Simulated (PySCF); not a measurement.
In(F)2(Cl)(NH3) (ClF₂H₃InN), SMILES N.[In]([Cl])([F])[F] (of its parts, which are bonded in the computed structure), neutral, multiplicity 1. Atoms are numbered in the order given.

```xyz
8

In     0.2014     0.1455     0.0000
F      0.7389     1.0338     1.6721
F      0.7389     1.0338    -1.6721
Cl    -0.1854    -2.1750     0.0000
N     -1.9076     1.0745     0.0000
H     -2.6651     0.3882     0.0000
H     -1.9998     1.6648    -0.8305
H     -1.9998     1.6648     0.8305
```

The structure is a stationary point at B3LYP-D3(BJ)/def2-SVP. The structure was generated by enumeration; whether it is a known compound was not checked. The def2 effective core potentials stand for the cores of In; spin–orbit coupling is left out.

All values below come from TDA-PBE/def2-SVPD (PySCF).

Vertical excitations.  State labels are in the subgroup Cs.

Q: Estimate the UV-visible absorptions. (An estimate is asked for; the answer gives what the named calculation found.)

A: 
| state | symmetry | energy (eV) | λ (nm) | f | main pairs |
|---|---|---|---|---|---|
| S1 | A" | 4.75 | 261 | 0.016 | HOMO→LUMO 98 % |
| S2 | A' | 4.82 | 257 | 0.016 | HOMO−1→LUMO 99 % |
| S3 | A" | 5.37 | 231 | 0.009 | HOMO−3→LUMO 79 %, HOMO−4→LUMO 19 % |
| S4 | A" | 5.42 | 229 | 0.007 | HOMO−4→LUMO 80 %, HOMO−3→LUMO 18 % |
| S5 | A' | 5.45 | 228 | 0.064 | HOMO−2→LUMO 88 % |
| S6 | A' | 5.53 | 224 | 0.062 | HOMO−5→LUMO 95 % |
| S7 | A" | 6.26 | 198 | 0.000 | HOMO→LUMO+1 99 % |
| S8 | A' | 6.36 | 195 | 0.008 | HOMO−1→LUMO+1 84 %, HOMO−6→LUMO 15 % |
| S9 | A' | 6.75 | 184 | 0.068 | HOMO−2→LUMO+1 51 %, HOMO−6→LUMO 33 % |
| S10 | A" | 6.79 | 183 | 0.034 | HOMO−7→LUMO 55 %, HOMO−4→LUMO+1 34 % |
| T1 | A" | 4.42 | 281 | 0 | HOMO→LUMO 100 % |
| T2 | A' | 4.51 | 275 | 0 | HOMO−1→LUMO 100 % |
| T3 | A' | 4.95 | 250 | 0 | HOMO−2→LUMO 99 % |
| T4 | A" | 5.06 | 245 | 0 | HOMO−3→LUMO 99 % |
Triplets are in the Tamm–Dancoff approximation.
